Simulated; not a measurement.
Reactions of Ge₂H₆Te (`[GeH3][Te][GeH3]`).

Program: an electronic-structure code. Geometries: PBE0-D4/def2-TZVP. ΔE: electronic, gas phase. CCSD(T)/CBS is the MP2 limit (def2-TZVPP, def2-QZVPP) plus CCSD(T) − MP2 in def2-TZVPP, frozen cores. This one scheme is used for every species, atoms too. Functionals use def2-TZVPP. No spin–orbit coupling; open shells (•) take unrestricted orbitals. Spin–orbit coupling would lower the free atoms: clearly for Ge; strongly for Te. Elements past krypton have def2 core potentials. Bonds to Ge, Se, Sn, Te are less sure, by a few kJ/mol each and by 10 to 20 or more in all where they break to atoms, as the def2 sets lack core-valence functions. Scalar relativity is left out up to krypton. One conformer a species, not always the lowest.

```tsv
reaction	LDA (SPW92) (eV)	ωB97M-V (eV)
`[GeH3][Te][GeH3]` → 2 Ge• + 6 H• + Te•	26.45	23.13
`[GeH3][Te][GeH3]` + `C=[Se]` → `[GeH3][CH]=[Se]` + `[GeH3][TeH]`	0.74	0.82
`[GeH3][Te][GeH3]` + `O=CO` → `O=C[O][GeH3]` + `[GeH3][TeH]`	0.41	0.36
`[GeH3][Te][GeH3]` + `BN(C)C` → `B[N](C)[GeH3]` + `C[Te][GeH3]`	0.64	0.50
`[GeH3][Te][GeH3]` + `C[SiH3]` → `[SiH3][GeH3]` + `C[Te][GeH3]`	0.85	0.95
`[GeH3][Te][GeH3]` + `N=C1O[SiH2]1` → `[GeH3]/[N]=C1\O[SiH2]1` + `[GeH3][TeH]`	0.63	0.60
`[GeH3][Te][GeH3]` + `[CH3][SnH2][Cl]` → `C[Te][GeH3]` + `[Cl][SnH2][GeH3]`	0.45	0.52
```

Give the CCSD(T)/CBS values in the same order. (An estimate is asked.)

The program gave: 23.76, 0.83, 0.40, 0.44, 0.90, 0.61, 0.51 eV.

Largest T1 diagnostic: 0.017, for `N=C1O[SiH2]1`.

Wall times of runs on species here (4 to 12 atoms): PBE0-D4/def2-TZVPP single point (15 runs), 0.55 to 6 s each; CCSD(T)/def2-QZVPP single point (2 runs), 33 s to 8 min each. They ran on 2 to 4 threads of various AMD EPYC, Arm Neoverse and Intel Xeon processors (where recorded). Some hosts were shared, so the times are rough. The program was a development build.
